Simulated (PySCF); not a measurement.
Isomers of C4H12FPSi2, mass 166.020 u with the commonest isotopes. Level of theory: PBE0/pcSseg-1 in PySCF (dipole) on a GFN2-xTB geometry, gas phase. One conformer each, none proved a minimum here; rigid rotors.

**Question.** Order these by dipole moment, smallest first.
A. `[CH3:1][CH2:2][C:3]1([CH2:4][F:5])[SiH2:6][PH:7][SiH2:8]1` with C1–C2–C3–C4 60°, C2–C3–C4–F5 175°
B. `[F:1][CH2:2][C@@H:3]1[CH2:4][C@H:5]1[SiH2:6][SiH2:7][PH2:8]` with F1–C2–C3–C4 156°, C4–C5–Si6–Si7 150°, C5–Si6–Si7–P8 34°, Si6–Si7–P8–H -165° and -72°
C. `[CH2:1]=[CH:2][SiH2:3][Si@@:4]([CH3:5])([PH2:6])[CH2:7][F:8]` with C1–C2–Si3–Si4 107°, C2–Si3–Si4–C5 -66°, Si3–Si4–P6–H 39° and -53°, Si3–Si4–C7–F8 44°
D. `[F:1][C@H:2]1[CH2:3][C@H:4]([SiH2:5][SiH2:6][PH2:7])[CH2:8]1` with C3–C4–Si5–Si6 -54°, C4–Si5–Si6–P7 -176°, Si5–Si6–P7–H -48° and 45°, F1–C2–C3–C4 130°, C2–C3–C4–Si5 106°, C3–C4–C8–C2 12°, F1–C2–C8–C4 -130°

**Answer.** C (1.63 D), D (1.84 D), B (2.26 D), A (2.72 D).

**Question.** Order these by rotational constant C, largest first.
A. `[CH3:1][CH2:2][C:3]1([CH2:4][F:5])[SiH2:6][PH:7][SiH2:8]1` with C1–C2–C3–C4 60°, C2–C3–C4–F5 175°
B. `[F:1][CH2:2][C@@H:3]1[CH2:4][C@H:5]1[SiH2:6][SiH2:7][PH2:8]` with F1–C2–C3–C4 156°, C4–C5–Si6–Si7 150°, C5–Si6–Si7–P8 34°, Si6–Si7–P8–H -165° and -72°
C. `[F:1][C@H:2]1[CH2:3][C@H:4]([SiH2:5][SiH2:6][PH2:7])[CH2:8]1` with C3–C4–Si5–Si6 -54°, C4–Si5–Si6–P7 -176°, Si5–Si6–P7–H -48° and 45°, F1–C2–C3–C4 130°, C2–C3–C4–Si5 106°, C3–C4–C8–C2 12°, F1–C2–C8–C4 -130°
D. `[CH2:1]=[CH:2][SiH2:3][Si@@:4]([CH3:5])([PH2:6])[CH2:7][F:8]` with C1–C2–Si3–Si4 107°, C2–Si3–Si4–C5 -66°, Si3–Si4–P6–H 39° and -53°, Si3–Si4–C7–F8 44°

**Answer.** A (848.4 MHz), D (586.8 MHz), B (562.9 MHz), C (442.2 MHz).

**Question.** Order these by rotational constant B, smallest first.
A. `[CH3:1][CH2:2][C:3]1([CH2:4][F:5])[SiH2:6][PH:7][SiH2:8]1` with C1–C2–C3–C4 60°, C2–C3–C4–F5 175°
B. `[F:1][CH2:2][C@@H:3]1[CH2:4][C@H:5]1[SiH2:6][SiH2:7][PH2:8]` with F1–C2–C3–C4 156°, C4–C5–Si6–Si7 150°, C5–Si6–Si7–P8 34°, Si6–Si7–P8–H -165° and -72°
C. `[F:1][C@H:2]1[CH2:3][C@H:4]([SiH2:5][SiH2:6][PH2:7])[CH2:8]1` with C3–C4–Si5–Si6 -54°, C4–Si5–Si6–P7 -176°, Si5–Si6–P7–H -48° and 45°, F1–C2–C3–C4 130°, C2–C3–C4–Si5 106°, C3–C4–C8–C2 12°, F1–C2–C8–C4 -130°
D. `[CH2:1]=[CH:2][SiH2:3][Si@@:4]([CH3:5])([PH2:6])[CH2:7][F:8]` with C1–C2–Si3–Si4 107°, C2–Si3–Si4–C5 -66°, Si3–Si4–P6–H 39° and -53°, Si3–Si4–C7–F8 44°

**Answer.** C (491.3 MHz), D (756.6 MHz), B (802.3 MHz), A (931.1 MHz).

| SMILES | point group | Ia (u·Å²) | Ib (u·Å²) | Ic (u·Å²) | κ | μa (D) | μb (D) | μc (D) |
| --- | --- | --- | --- | --- | --- | --- | --- | --- |
| F[C@H]1C[C@H]([SiH2][SiH2]P)C1 | near Cs | 209.33 | 1028.75 | 1143.00 | -0.95 | 0.40 | 1.79 | 0.00 |
| C=C[SiH2][Si@@](C)(P)CF | C1 | 419.86 | 668.00 | 861.18 | -0.45 | 0.99 | 1.27 | 0.29 |
| FC[C@@H]1C[C@H]1[SiH2][SiH2]P | C1 | 387.14 | 629.92 | 897.76 | -0.36 | 2.05 | 0.90 | 0.26 |
| CCC1(CF)[SiH2]P[SiH2]1 | C1 | 330.84 | 542.78 | 595.70 | -0.76 | 2.68 | 0.06 | 0.49 |

Timing: 4 timed runs behind this (PBE0/pcSseg-1 NMR shielding; inputs of 20 atoms) took 32 to 91 s of wall time each, on one thread of various Arm Neoverse and Intel Xeon processors. The hosts were shared, so the times are rough.
